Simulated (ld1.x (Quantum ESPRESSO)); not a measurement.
# LDA (PZ) TM dataset for indium (In), fully relativistic all-electron reference.

ld1.x (Quantum ESPRESSO) 7.5 input, shortened:

```
&input
   title='In', zed=49., rel=2, dft='PZ', iswitch=3,
   config='[Kr] 4d10 4f-2 5s2 5p1', rel_dist='average'
 /
 &inputp
   pseudotype=2, tm=.true., lloc=2,
   nlcc=.false.
 /
4
5S  1  0   2.00   0.00  1.55  1.55  0.0
5P  2  1   1.00   0.00  2.00  2.00  0.0
4F  4  3  -2.00   0.20  1.90  1.90  0.0
4D  3  2  10.00   0.00  1.00  1.00  0.0
 &test
   configts(1)='4d10 5s2 5p1'
 /
```

Open shells are filled in proportion to 2j + 1 (rel_dist='average').

Task: Estimate the cutoffs (Ry, on a coarse ladder) from which the occupation-weighted sum of valence levels, in a spherical-Bessel basis at the reference potential, stays within 10 and 1 mRy of its value at 400 Ry.

Result: 110 Ry and 140 Ry.

Task: Does the potential have ghost states?

Result: Ghost states, extra bound levels that the all-electron valence spectrum of the same l lacks: s at -125.7 eV, p3/2 at -54.1 eV, p1/2 at -53.5 eV. A true bound ghost makes a file unfit for plane-wave use.

Task: Tests: 4d10 5s2 5p0; 4d10 5s1 5p0; 4d10 5s0 5p0; 4d9 5s0 5p0; 4d10 5s0 5p3; 4d10 5s1 5p1; 4d9 5s2 5p1. Which has the largest error in its energy relative to the reference configuration, and how large is it?

Result: 4d9 5s0 5p0, with +58 meV (all-electron minus pseudo) on +110.61 eV.

Run time: the calculation behind this took 1.4 s of wall time on one thread (processor not recorded).
